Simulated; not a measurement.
The mean radii <r> (bohr) of the occupied orbitals of an atom or ion are listed with their occupations. Method: Dirac Kohn-Sham, exchange-only PBE, spin-unpolarised, spherical densities, finite nucleus; Fermi nuclear charge, rms radius of each element as measured or else 0.836 A^(1/3) + 0.57 fm; computed with a radial shooting solver on a logarithmic mesh with Libxc functionals.

orbital  occ.      <r>
1s1/2       2  0.01178
2s1/2       2  0.04722
2p1/2       1  0.03738

Name the element and its charge. Open shells, if any, fill j = l - 1/2 first.

Answer. Z = 101, mendelevium, charge +96: Md96+ in [He] 2s2 2p1. The 1s radius gives Z: for a bare nucleus <r> = (2 gamma + 1)/(2Z) with gamma = sqrt(1 - (Z/c)^2), 0.01164 bohr for Z = 101, and screening makes it slightly larger (0.01178 here). The occupations add up to 5, and the charge is Z minus that.

Time and hardware: the calculation behind this took 0.04 s of wall time on one thread (processor not recorded).
